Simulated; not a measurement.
Species: Th21+. Configuration: [Xe] 4f14 5d1. Method: Dirac Kohn-Sham, relativistic LDA (MacDonald-Vosko exchange, VWN5 correlation), spin-unpolarised, spherical densities, finite nucleus; open shells fill j = l - 1/2 first; Fermi nuclear charge, rms radius 5.7848 fm; computed with a radial shooting solver on a logarithmic mesh with Libxc functionals.

Unscreened Slater integrals over Kohn-Sham orbitals (cm^-1). Large and small components are both included. Empty in this configuration: 5d5/2.

\begin{tabular}{lr}
integral & value \\ \hline
F0(5d3/2,5d3/2) & 247270 \\
F2(5d3/2,5d3/2) & 131830 \\
F0(5d3/2,5p3/2) & 254760 \\
F2(5d3/2,5p3/2) & 136050 \\
G1(5d3/2,5p3/2) & 172540 \\
G3(5d3/2,5p3/2) & 110240 \\
F0(5d3/2,5p1/2) & 263740 \\
G1(5d3/2,5p1/2) & 167010 \\
F0(5d3/2,5s1/2) & 266690 \\
G2(5d3/2,5s1/2) & 127360 \\
F0(5d3/2,5d5/2) & 244680 \\
F2(5d3/2,5d5/2) & 130400 \\
G2(5d3/2,5d5/2) & 130020 \\
G4(5d3/2,5d5/2) & 89922 \\
F0(5p3/2,5p3/2) & 263270 \\
F2(5p3/2,5p3/2) & 142340 \\
F0(5p3/2,5p1/2) & 273540 \\
G2(5p3/2,5p1/2) & 141030 \\
F0(5p3/2,5s1/2) & 276930 \\
G1(5p3/2,5s1/2) & 180310 \\
F0(5p3/2,5d5/2) & 251850 \\
F2(5p3/2,5d5/2) & 134010 \\
G1(5p3/2,5d5/2) & 169140 \\
G3(5p3/2,5d5/2) & 107950 \\
F0(5p1/2,5p1/2) & 285940 \\
F0(5p1/2,5s1/2) & 289990 \\
G1(5p1/2,5s1/2) & 200920 \\
F0(5p1/2,5d5/2) & 260360 \\
G3(5p1/2,5d5/2) & 101820 \\
F0(5s1/2,5s1/2) & 294300 \\
F0(5s1/2,5d5/2) & 263160 \\
G2(5s1/2,5d5/2) & 121090 \\
F0(5d5/2,5d5/2) & 242210 \\
F2(5d5/2,5d5/2) & 129220 \\
F4(5d5/2,5d5/2) & 89363 \\
\end{tabular}

Time and hardware: the run behind this took 0.16 s (wall time) on one thread (processor not recorded).
